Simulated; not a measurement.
Values are calculated unless marked as measured or tabulated.
Species: the molybdenum ion Mo+. Configuration: [Ar] 3d10 4p6 4d5 5d2 (not the ground configuration).

Code: a radial shooting solver on a logarithmic mesh with Libxc functionals. Model: Dirac Kohn-Sham, PBE, spin-unpolarised, spherical densities, point nucleus; open shells fill j = l - 1/2 first.

Energy parts (hartree):
total: -4043.36882
kinetic: 4192.40859
electron-nucleus: -9731.74021
Hartree: 1618.57342
exchange-correlation: -122.61062

Orbitals (lengths in bohr, moments of r in powers of bohr; r(90%) holds 90 % of the orbital's charge):
| orbital | occ. | eigenvalue (hartree) | r(90%) | <r^4> | small-component weight |
|---|---|---|---|---|---|
| 1s1/2 | 2 | -729.2562 | 0.0630 | 7.207e-06 | 2.35e-02 |
| 2s1/2 | 2 | -103.8872 | 0.237 | 0.001333 | 4.81e-03 |
| 2p1/2 | 2 | -95.65868 | 0.214 | 0.0008857 | 4.82e-03 |
| 2p3/2 | 4 | -91.74131 | 0.220 | 0.0009917 | 4.66e-03 |
| 3s1/2 | 2 | -18.56239 | 0.633 | 0.06850 | 1.28e-03 |
| 3p1/2 | 2 | -15.42971 | 0.640 | 0.07088 | 1.23e-03 |
| 3p3/2 | 4 | -14.78395 | 0.655 | 0.07784 | 1.19e-03 |
| 3d3/2 | 4 | -9.24553 | 0.659 | 0.08086 | 1.07e-03 |
| 3d5/2 | 6 | -9.12317 | 0.664 | 0.08334 | 1.06e-03 |
| 4s1/2 | 0 | -3.27007 | 1.57 | 2.639 | 3.03e-04 |
| 4p1/2 | 2 | -2.35581 | 1.73 | 3.826 | 2.60e-04 |
| 4p3/2 | 4 | -2.25671 | 1.77 | 4.186 | 2.50e-04 |
| 4d3/2 | 4 | -0.89175 | 2.39 | 14.09 | 1.55e-04 |
| 4d5/2 | 1 | -0.88015 | 2.41 | 14.53 | 1.53e-04 |
| 5p1/2 | 0 | -0.42130 | 4.90 | 241.7 | 4.08e-05 |
| 5p3/2 | 0 | -0.40928 | 5.00 | 263.0 | 3.91e-05 |
| 5d3/2 | 2 | -0.18788 | 7.52 | 1360 | 1.79e-05 |
| 5d5/2 | 0 | -0.18691 | 7.55 | 1381 | 1.78e-05 |

The highest occupied level is 5d3/2 at -5.112 eV. The configuration is held as typed, so some empty levels lie below it. Summed over all electrons, <r^2> = 88.25 bohr^2, which gives a Langevin (diamagnetic) susceptibility term of -69.9 x 10^-6 cm^3/mol. The density falls to 0.001 e/bohr^3 at r = 5.71 bohr.

Run on one thread of a shared host, so times are rough (Arm Neoverse V2): 0.13 s of CPU time, 0.13 s wall, 14 iterations on 2602 mesh points.
